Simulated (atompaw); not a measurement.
## PBEsol PAW (atompaw) dataset for neptunium, scalar-relativistic all-electron reference.

The input file (atompaw 4.2.0.5):

```
Np 93
GGA-PBESOL scalarrelativistic loggrid 2001 logderivrange -5 5 251
7 7 6 5 0 0
7 1 0
6 2 0
5 3 5
0 0 0
c
c
c
c
c
v
v
c
c
c
c
v
v
c
c
c
v
c
v
3
3.00 2.90 2.15 2.00
n
n
y
2.9
n
y
1.6
n
modrrkj vanderbiltortho besselshape
4 -0.5 vpsmatchnc
2.50
3.00
3.00
3.00
3.00
3.00
1.25
3.00
PWSCFOUT
UPFDX 0.0125d0 UPFXMIN -7.d0 UPFZMESH 93.d0
END
```

Command:

```bash
atompaw < Np.input > Np.log
```

The program printed (summary file):

```
Completed calculations for Np (AE)

 Exchange-correlation type: GGA, Perdew-Burke-Ernzerhof modified (PBEsol)

 Radial integration grid is logarithmic
 r0 =   7.4649135E-05 h =   6.9423696E-03   n =      2001 rmax =   8.0000000E+01

 Scalar relativistic calculation

 AEatom converged in  59 iterations
   nz     =  93.00
   delta  =       1.235200980852E-14

 All Electron Orbital energies:
  n  l      occupancy      energy
  1  0      2.0000000E+00 -8.7601657E+03
  2  0      2.0000000E+00 -1.6445513E+03
  3  0      2.0000000E+00 -4.1651594E+02
  4  0      2.0000000E+00 -1.0664461E+02
  5  0      2.0000000E+00 -2.3649214E+01
  6  0      2.0000000E+00 -3.4732712E+00
  7  0      2.0000000E+00 -2.8404443E-01
  2  1      6.0000000E+00 -1.3600984E+03
  3  1      6.0000000E+00 -3.3782073E+02
  4  1      6.0000000E+00 -8.0966036E+01
  5  1      6.0000000E+00 -1.5665819E+01
  6  1      6.0000000E+00 -1.6094325E+00
  7  1      0.0000000E+00 -7.1021828E-02
  3  2      1.0000000E+01 -2.7094199E+02
  4  2      1.0000000E+01 -5.5603053E+01
  5  2      1.0000000E+01 -7.3990078E+00
  6  2      0.0000000E+00 -1.0885704E-01
  4  3      1.4000000E+01 -2.8853213E+01
  5  3      5.0000000E+00 -1.0435671E-01

 Total energy
   Total                    :   -57520.78215275941329

 ---
 Completed calculations for Np (SC)

 Exchange-correlation type: GGA, Perdew-Burke-Ernzerhof modified (PBEsol)

 Radial integration grid is logarithmic
 r0 =   7.4649135E-05 h =   6.9423696E-03   n =      2001 rmax =   8.0000000E+01

 Scalar relativistic calculation

 SCatom converged in   6 iterations
   nz     =  93.00
   delta  =       7.182794106030E-15

 Valence Electron Orbital energies:
  n  l      occupancy      energy
   6  0      2.0000000E+00 -3.4732712E+00
   7  0      2.0000000E+00 -2.8404443E-01
   6  1      6.0000000E+00 -1.6094325E+00
   7  1      0.0000000E+00 -7.1021829E-02
   6  2      0.0000000E+00 -1.0885704E-01
   5  3      5.0000000E+00 -1.0435671E-01

 Total energy
   Total                    :   -57520.78215273559181
   Valence                  :    -1048.62527902108559

 PAW parameters:
       lmax =            3
         rc =    3.0198416647926356
        irc =         1529
   rc_shape =    2.9168132863624576
    rc_vloc =    2.1640054614303073
    rc_core =    2.0048957847488138
   Vloc: VPS match (norm-conservation) with l= 4;e=  -5.0000E-01
   Projector type: modified RKKJ projectors + Vanderbilt ortho.
   Bessel compensation charge shape zeroed at   2.9168E+00

 Number of basis functions     8
 No.   n  nodes  l      Energy         Cp coeff         Occ
  1    6    5    0   -0.3473271E+01 -0.1397452E+01  0.2000000E+01
  2    7    6    0   -0.2840444E+00 -0.1452875E+02  0.2000000E+01
  3    6    4    1   -0.1609432E+01  0.2487440E+02  0.6000000E+01
  4    7    5    1   -0.7102183E-01  0.2567885E+03  0.0000000E+00
  5    6    3    2   -0.1088570E+00 -0.3244384E+02  0.0000000E+00
  6  999    4    2    0.2900000E+01 -0.3002313E+01  0.0000000E+00
  7    5    1    3   -0.1043567E+00  0.1773726E+01  0.5000000E+01
  8  999    2    3    0.1600000E+01  0.1672022E+01  0.0000000E+00

 Eigenvalues of overlap operator (in the basis of projectors):
    1        7.56502759E-01
    2        1.83101551E+00
    3        3.12242829E+00
    4        6.73659093E+00
    5        3.27111960E+01
    6        7.90404524E+01
    7        2.55410031E+02
    8        5.99819928E+04

 Orbital leakage outside PAW augmentation regions
   orb  is_core?  %out_of_sphere
   1 0    T           0.00
   2 0    T           0.00
   3 0    T           0.00
   4 0    T           0.00
   5 0    T           0.00
   6 0    F           0.47
   7 0    F          79.01
   2 1    T           0.00
   3 1    T          -0.00
   4 1    T           0.00
   5 1    T           0.00
   6 1    F           4.35
   7 1    F          95.99
   3 2    T           0.00
   4 2    T           0.00
   5 2    T           0.00
   6 2    F          56.70
   4 3    T           0.00
   5 3    F           6.09

 Summary of PAW energies
   Total valence energy     :  -1048.62529787469657
   Smooth energy            :     -4.09786985796400
   One center               :  -1044.52742801673253
   Smooth kinetic           :     53.02057510524325
   Vloc energy              :    -50.40509475582029
   Smooth exch-corr         :    -12.60216365967726
   One-center xc            :   -936.31858381225379
```

Note: ghost states, extra bound levels that the all-electron valence spectrum of the same l lacks: s at -124.7 eV, p at -51.4 eV. A true bound ghost makes a file unfit for plane-wave use.

The run took about 39 s on one core of a shared server CPU.
